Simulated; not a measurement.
Values are calculated unless marked as measured or tabulated.
Fractional charge and spin in the 6s shell of nobelium: the spin-up occupation runs from 0 to 1 and the spin-down occupation from 0 to 1; the fullest corner is No3+, [Xe] 4f14 5d10 5f(up 6.5, down 6.5) 6p6 6s(up 1, down 1). Level of theory: scalar-relativistic Kohn-Sham, LDA (Slater exchange, Perdew-Wang correlation), spin-polarised, spherical densities, finite nucleus; Fermi nuclear charge, rms radius of each element as measured or else 0.836 A^(1/3) + 0.57 fm (a radial shooting solver on a logarithmic mesh with Libxc functionals). Energy (eV) minus the two flat planes that join the four corners (they meet along the diagonal where the two added fractions sum to one electron); zero is where a piecewise linear energy would lie.

down \ up       0    0.25     0.5    0.75       1
0           0.000  -1.530  -2.035  -1.522   0.000
0.25       -1.530  -1.989  -1.431   0.135  -1.467
0.5        -2.035  -1.431   0.180  -1.378  -1.949
0.75       -1.522   0.135  -1.378  -1.905  -1.456
1           0.000  -1.467  -1.949  -1.456   0.000

Corners above the fullest one (they belong to No4+ and the next ion): (up 1, down 0) 102.11 eV, (up 0, down 1) 102.11 eV, (up 0, down 0) 220.88 eV. With half an added electron in each spin the energy lies 0.180 eV from the planes, and with half an added electron in spin up alone -2.035 eV. The planes are only a guide here: the flat-plane condition holds for ground states with one frontier orbital, while this shell lies below other occupied shells, so the corners above the fullest one are inner-hole states and not the ground states of those ions.

Timing: 15 timed runs behind this took 0.66 to 8.8 s of wall time each (median 0.69 s), on one thread (processor not recorded).
